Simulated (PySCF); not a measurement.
Two species compared at the same levels of theory.

First species: BCl2H5SeSi2.
InChI=1S/BCl2H5SeSi2/c2-1(3)6-4-5/h6H2,5H3

Second species: Mo(OCMe2)(CO)5, C8H6MoO6 (singlet state).
SMILES: `CC(C)=[O]->[Mo](<-[C-]#[O+])(<-[C-]#[O+])(<-[C-]#[O+])(<-[C-]#[O+])<-[C-]#[O+]`

Levels: CAM-B3LYP/def2-SVPD for HOMO energy, LUMO energy, HOMO–LUMO gap and static isotropic polarisability; TDDFT CAM-B3LYP/def2-SVPD for lowest singlet excitation; TDA CAM-B3LYP/def2-SVPD for lowest triplet excitation (Tamm–Dancoff). Geometries: PBE0-D3(BJ)/def2-SVP. Each structure is a single optimised conformer of the isolated species (atoms past krypton carry core potentials, spin–orbit coupling is left out); the electronic structure was computed with PySCF and density fitting.

The conformers computed, where there is a choice (atom-mapped SMILES and torsion angles):
- `[SiH3:1][Se:2][SiH2:3][B:4]([Cl:5])[Cl:6]`: Si1–Se2–Si3–B4 72°, Se2–Si3–B4–Cl5 98°

Values for the first species:

- HOMO energy: -8.26 eV
- LUMO energy: -1.32 eV
- HOMO–LUMO gap: 6.94 eV
- Lowest singlet excitation: 3.99 eV
- Lowest triplet excitation (Tamm–Dancoff): 3.45 eV
- Static isotropic polarisability: 125.7 au

(1) Estimate the same properties for the second species, and the change in each.

Answers

(1) 
```
                                property     first    second  second less first
                             HOMO energy  -8.26 eV  -7.27 eV           +0.99 eV
                             LUMO energy  -1.32 eV  -0.83 eV           +0.49 eV
                           HOMO–LUMO gap   6.94 eV   6.44 eV           -0.50 eV
               lowest singlet excitation   3.99 eV   3.15 eV           -0.84 eV
lowest triplet excitation (Tamm–Dancoff)   3.45 eV   2.68 eV           -0.77 eV
         static isotropic polarisability  125.7 au  169.6 au           +43.9 au
```

On the first: S1 lies 2.95 eV below the HOMO–LUMO gap; its leading configuration is HOMO→LUMO, weight 0.92. The vertical singlet–triplet gap S1 − T1 is 0.54 eV (TDDFT singlet less Tamm–Dancoff triplet; S1: HOMO→LUMO, weight 0.92; T1: HOMO→LUMO, weight 0.77). The calculation is non-relativistic and has no spin–orbit coupling, an omission that weighs most on selenium.

On the second: S1 lies 3.29 eV below the HOMO–LUMO gap; its leading configuration is HOMO→LUMO, weight 0.85. The 10 singlets span 3.15 to 4.12 eV, and their oscillator strengths add up to 0.15. Atoms past krypton carry effective core potentials; spin–orbit coupling is left out.

Timing: of two timed runs behind this (TDDFT CAM-B3LYP/def2-SVPD; inputs of 11 to 21 atoms), the shorter needed 2.1 min of wall time and the longer 2.2 min, on 1 to 2 threads of Arm Neoverse V1 or Intel Xeon 6975P-C. The hosts were shared with other jobs, which can slow a run.
